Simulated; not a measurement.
**Which is lower?**

Two relaxed structures of C2H5NSi, singlet (PBE0-D4/def2-TZVP; forces vanish, vibrations not checked).

A:

```
9
angstrom
C -0.6775 0.2025 1.6883
N -0.1558 -0.0106 0.4022
C 0.2769 -0.2253 -0.6542
Si 0.9722 -0.8743 -2.2737
H -0.7873 -0.7484 2.2145
H -0.0050 0.8507 2.2526
H -1.6527 0.6862 1.6114
H -0.0448 -0.0456 -3.0333
H 2.0740 0.1648 -2.2077
```

B:

```xyz
9
angstrom
C -0.5075 0.0957 1.5830
N 0.2352 -0.2772 0.6114
C 0.9806 -0.6513 -0.2483
Si 0.9439 -0.6393 -2.0919
H -1.2266 -0.5996 1.9931
H -0.3862 1.0911 1.9867
H 1.0566 -2.0534 -2.5223
H -0.2827 -0.0330 -2.6843
H 2.1368 0.1243 -2.5296
```

Program: an electronic-structure code. Basis: def2-TZVPP. Cores are frozen in the correlated methods. B3LYP uses VWN-RPA correlation.

**Question.** Which structure is lower at CCSD(T), and by how much? (Judge from chemistry; the value comes from the calculation.)

**Answer.** By the calculation: A, by 5.07 kcal/mol (electronic energy, against the other). By their contacts, A is C₂H₅NSi (CN=C=[SiH2]) and B is C₂H₅NSi ([CH2][N][C][SiH3]).

All methods give the same order:

```tsv
method	E(B) − E(A) (kcal/mol)
PBE-D4	3.26
r2SCAN-D4	2.03
PBE0-D4	4.67
B3LYP-D4	3.00
wB97M-V	6.57
HF	8.52
MP2	4.05
CCSD	6.18
CCSD(T)	5.07
```

No T1 diagnostic of these runs exceeds 0.021. The restricted Hartree–Fock reference is unstable towards an unrestricted one at one or more of these structures.

Labels in which every atom is bracketed show which atoms are joined, not bond orders.

For scale, one of the runs: CCSD(T)/def2-TZVPP, 205 basis functions, launched by `dft run in.yaml --threads 2 --pin off --events-out ev --progress --plain --max-ram 4352MiB`. Time: 72 s of wall clock on 2 CPU threads of an Arm Neoverse V1; the host was shared. Peak host memory: 2.6 GiB.
